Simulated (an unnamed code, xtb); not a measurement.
## Ranking isomers of C4H6OSSi

6 gas-phase structures of C4H6OSSi, from a drawn sample of its isomers (lower ones may exist). Each was relaxed with GFN2-xTB:

A. `[SiH3]c1occc1S`, a singlet
B. `[SiH3]c1ccc(S)o1`, a singlet
C. `[SiH3]c1ccoc1S`, a singlet
D. `[SiH3]c1coc(S)c1`, a singlet
E. `[SiH3]c1cc(S)co1`, a singlet
F. `[SiH3]c1cocc1S`, a singlet

Question: Make a reasoned guess at their ranking by r2SCAN-D4/def2-SVP single-point energy.

Answer: Calculated order at r2SCAN-D4/def2-SVP: C (0.0), B (0.3), F (0.6), D (1.3), A (1.7), E (2.1) kcal/mol. Less than 1 kcal/mol parts C and B; B and F; F and D; D and A; A and E, so the order within those pairs means little.

Energies above the lowest of each column, in kcal/mol; the last columns are at B3LYP/def2-SVP geometries:

```tsv
structure	GFN2-xTB	HF/STO-3G	r2SCAN-D4/def2-SVP	B3LYP/def2-SVP	CCSD(T)/def2-SVP + ΔMP2/def2-TZVPP
C	0.7	1.1	0.0	0.2	0.0
B	0.0	0.0	0.3	0.9	2.0
F	1.4	2.8	0.6	1.8	1.7
D	1.9	0.8	1.3	0.0	0.0
A	0.1	2.5	1.7	1.5	1.7
E	0.7	1.9	2.1	1.5	1.8
```

CCSD(T)/def2-SVP + ΔMP2/def2-TZVPP puts C lowest, with D within 1 kcal/mol; GFN2-xTB picks B, HF/STO-3G picks B. CCSD(T)/def2-SVP + ΔMP2/def2-TZVPP orders those it was run on as C (0.0), D (0.0), A (1.7), F (1.7), E (1.8), B (2.0) kcal/mol. Less than 1 kcal/mol parts C and D; A and F; F and E; E and B, so the order within those pairs means little. Flexible structures stand in one conformer each, not always the lowest. ΔMP2 is the change of the MP2 energy from the smaller to the larger basis.

Over these structures GFN2-xTB departs from r2SCAN-D4/def2-SVP by 0.9 kcal/mol on average once a common shift is removed. The r2SCAN-D4/def2-SVP energy: about 1.7 s on a shared host (unnamed code, xtb 6.7.1).

Hardware used for the timed runs behind this: 2 threads of Intel Xeon 6975P-C (Granite Rapids). The machines were shared with other jobs. The unnamed code was a development build.
